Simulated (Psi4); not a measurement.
C₂H₃Br₂FGe (SMILES C=[CH][Ge]([F])([Br])[Br]), singlet, at a GFN2-xTB geometry.

Psi4 was given this input:
```
memory 2 GB

molecule {
0 1
C    -3.02536643   -1.10722472    0.70700299
C    -2.03479287   -1.06130877   -0.16068589
Ge   -0.35646257   -0.06256029    0.21973550
F    -0.56945347    0.64172426    1.84132002
Br    1.54882402   -1.37011710    0.37579777
Br    0.04743663    1.74298250   -1.17348304
H    -2.97161034   -0.60645808    1.66114100
H    -3.93427687   -1.65056736    0.49603214
H    -2.07039611   -1.55565147   -1.11950741
}

set {
  basis def2-svpd
}

energy('pbe')
print_variables()
```

Problem. Give the total energy at the level PBE/def2-SVPD (Psi4).

Solution. -7400.9969 Eh

Problem. Estimate the number of basis functions that PBE/def2-SVPD returns for this input.

Solution. 207

Problem. What is the computed nuclear repulsion energy (PBE/def2-SVPD)?

Solution. 1157.2499 Eh
